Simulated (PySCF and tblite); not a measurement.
Results of a calculation; reference values are marked as such.
System: C₄H₇FO₂S, numbered as in [O:1]=[S:2]1(=[O:3])[CH2:4][CH2:5][CH2:6][C@H:7]1[F:8].

For the inversion of the 5-membered ring (2–4–5–6–7): electronic barrier 4.51 kcal/mol, zero-point change -0.06 kcal/mol, thermal and entropy terms at 250 K a further 0.19 kcal/mol (symmetry numbers apart). The minimum is C1, the saddle C1. Geometries: GFN2-xTB; energies: BHandHLYP/pcSseg-1 + D3(BJ); zero-point and thermal terms from GFN2-xTB harmonic modes (soft modes blended into free rotors). Rates follow Eyring's equation with the number of equivalent paths and no tunnelling. Programs: tblite and PySCF.

**Question.** How many equivalent paths lead out of the minimum?

**Answer.** 1: the symmetry number of the minimum is 1, that of the saddle displaced along its mode 1.

**Question.** Work out the rate at 250 K.

**Answer.** ΔG‡ = 4.64 kcal/mol; k_B T/h = 5.2×10¹² s⁻¹; exp(−ΔG‡/RT) = 8.8×10⁻⁵; times 1 gives k = 4.6×10⁸ s⁻¹. Wigner's tunnelling factor for the 111i cm⁻¹ mode would be 1.02.

Time and hardware: the run behind this (15 atoms in its input) needed 2.3 min (wall time) on one thread of Arm Neoverse N1, with a peak memory of 0.84 GiB. The host was shared, so the time is rough.
